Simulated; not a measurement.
Reactions of C$_{2}$H$_{7}$ClGeOS (`C[O][GeH]([Cl])[S]C`).

Computed with an electronic-structure code on PBE0-D4/def2-TZVP structures; ΔE is electronic, products minus reactants. CCSD(T)/CBS is the MP2 limit (def2-TZVPP, def2-QZVPP) plus CCSD(T) − MP2 in def2-TZVPP, frozen cores. This one scheme is used for every species. DFT in def2-TZVPP. B3LYP here is the variant with VWN-RPA as its local correlation; programs differ in this. def2 core potentials past Kr. For Ge, Sn outer-core shells are correlated without core-valence functions, which leaves a few kJ/mol of doubt a bond. Scalar relativity is left out up to krypton. Each species was taken in one conformer, which may not be the lowest.

```csv
reaction,B3LYP-D4 (kJ/mol),ωB97M-V (kJ/mol)
`C[O][GeH]([Cl])[S]C` + H–F → `C[O][GeH]([F])[Cl]` + CH₃SH,-8,-11
`C[O][GeH]([Cl])[S]C` → `C[S][Ge][Cl]` + CH₃OH,65,83
`C[O][GeH]([Cl])[S]C` + H–F → `C[O][GeH]([F])[S]C` + HCl,11,11
`C[O][GeH]([Cl])[S]C` + `[OH][Sn]([OH])([F])[F]` → `C[O][Sn]([OH])([F])[F]` + `C[O][GeH]([SH])[Cl]`,47,50
`C[O][GeH]([Cl])[S]C` + CH₃OH → `C[O][GeH]([Cl])[O]C` + CH₃SH,12,11
`C[O][GeH]([Cl])[S]C` → `C[O][Ge][S]C` + HCl,108,125
`C[O][GeH]([Cl])[S]C` + H₂ → `C[O][GeH2][Cl]` + CH₃SH,51,47
`C[O][GeH]([Cl])[S]C` + NH₃ → `C[O][GeH]([NH2])[Cl]` + CH₃SH,45,41
`C[O][GeH]([Cl])[S]C` + `C[SiH](N)O` → `CO[SiH](C)N` + `C[O][GeH]([SH])[Cl]`,40,43
`C[O][GeH]([Cl])[S]C` + CH₄ → `C[S][GeH]([CH3])[Cl]` + CH₃OH,62,57
```

Give the CCSD(T)/CBS values in the same order. (Estimate.)

The program gave: -2, 86, 16, 52, 12, 126, 50, 42, 48, 55 kJ/mol.

Largest T1 diagnostic: 0.015, for `[OH][Sn]([OH])([F])[F]`.

Wall times of runs on species here (2 to 14 atoms): PBE0-D4/def2-TZVPP single point (21 runs), 0.05 to 6.5 s each on 2 to 4 threads, plus one NVIDIA H100 GPU for 5 of the runs; PBE0-D4/def2-TZVP vibrational analysis (15 runs), 0.15 s to 3.1 min each on 2 to 4 threads, plus one NVIDIA H100 GPU for 2 of the runs. They ran on various AMD EPYC, Arm Neoverse and Intel Xeon processors (where recorded). Some hosts and some GPUs were shared, so the times are rough. The program was a development build.
